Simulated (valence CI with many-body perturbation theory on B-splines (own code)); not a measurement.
## Questions on Fm⁶¹⁺

Method: valence CI with perturbative core correlation (CI+MBPT): three valence electrons over a frozen Dirac-Fock core [Kr], a basis of 7 s, 7 p, 8 d, 6 f, 4 g, 1 h functions for each j, with the one-electron correlation potential Σ1 (screened to all orders), the two-electron term Σ2, the three-electron term Σ3, Breit, model QED; selected single and double excitations, second order for the rest, scaled by the run's own slope (own B-spline code, finite nucleus).

The last digits are not significant, and no measured levels were compared; by estimate large intervals hold to a few tenths of a per cent, small ones and those within an open d or f shell to about a per cent. Excitations out of the core, of the other parity, are not computed and may begin above about 209 eV (a cautious bound); beyond it only levels of the ground parity were kept, without lifetimes.

Levels are named by their leading jj configuration (3d3/2^4 stands for four electrons in 3d with j = 3/2), which in mixed levels can hold well under half, so a name can repeat and another be missing.

Rates and lifetimes use the calculated energies. Strong lines usually hold to 10 to 20 %, long lifetimes can be off by a factor of two.

(1) What is the ground level?

(2) What is the ionisation energy?

(3) How well does LS coupling describe the low levels?

Results:

(1) (4d3/2^3) J=3/2, composition 43 % 4d³ ²D + 39 % 4d³ ⁴F + 13 % 4d³ ²P, g = 0.757.

(2) 4071.8 eV; NIST lists 4070 ± 12 eV (theoretical).

(3) Among the lowest 19 levels the leading LS term, summed over configurations, holds 57 % on average. For single configurations the figures are 57 % in LS and 100 % in jj coupling. Terms mix most in the J = 3/2 level at 712740 cm⁻¹, where the leading one holds 38 %.

Cost: the calculation behind this took 40 s (wall time) on one thread of Intel Xeon at 2.3 GHz. The host was shared with other jobs, which can slow a run.
